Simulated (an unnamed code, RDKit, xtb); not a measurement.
Molecule: C₇H₁₄, net charge 0, singlet state. SMILES: C(CCC(C)C)=C

Atoms: C1, C2, C3, C4, C5, C6, C7, H8, H9, H10, H11, H12, H13, H14, H15, H16, H17, H18, H19, H20, H21. Bonds: C1-C2, C1-H8, C1-H9, C1-H10, C2-C3, C2-C4, C2-H11, C3-H12, C3-H13, C3-H14, C4-C5, C4-H15, C4-H16, C5-C6, C5-H17, C5-H18, C6-C7, C6-H19, C7-H20, C7-H21.

Optimised bond lengths (Å) and angles (degrees) at several levels: GFN-FF with xtb; MMFF94 with RDKit; UFF with RDKit; GFN1-xTB with xtb; GFN2-xTB with xtb; B3LYP-D3(BJ)/def2-TZVP with the unnamed code.

```
coordinate  GFN-FF  MMFF94    UFF  GFN1-xTB  GFN2-xTB  B3LYP-D3(BJ)/def2-TZVP
----------  ------  ------  -----  --------  --------  ----------------------
C1-C2        1.531   1.531  1.534     1.533     1.528                   1.529
C1-H8        1.091   1.095  1.111     1.091     1.088                   1.092
C1-H10       1.091   1.095  1.111     1.091     1.088                   1.094
C2-C4            ?   1.540  1.546     1.537     1.532                   1.533
C2-H11           ?   1.097  1.113     1.099     1.096                   1.097
C3-H13       1.091   1.094  1.109     1.090     1.087                   1.091
C4-C5            ?   1.532  1.537     1.537     1.532                   1.534
C4-H15       1.096   1.098  1.113     1.095     1.093                   1.096
C2-C1-H8         ?   110.8  110.3     110.4     110.8                   111.3
C2-C1-H10    110.6   111.3  110.6     110.6     110.3                   110.7
H8-C1-H9     107.8   107.7  107.8     108.5     108.3                   108.0
H8-C1-H10        ?   108.1  108.9     108.5     108.4                   107.7
C1-C2-C3         ?   109.7  109.8     110.0     109.8                   110.5
```

Q: Complete the blanks.

A: 
- C2-C4, GFN-FF: 1.541
- C2-H11, GFN-FF: 1.105
- C4-C5, GFN-FF: 1.531
- C2-C1-H8, GFN-FF: 111.6
- H8-C1-H10, GFN-FF: 107.5
- C1-C2-C3, GFN-FF: 110.6
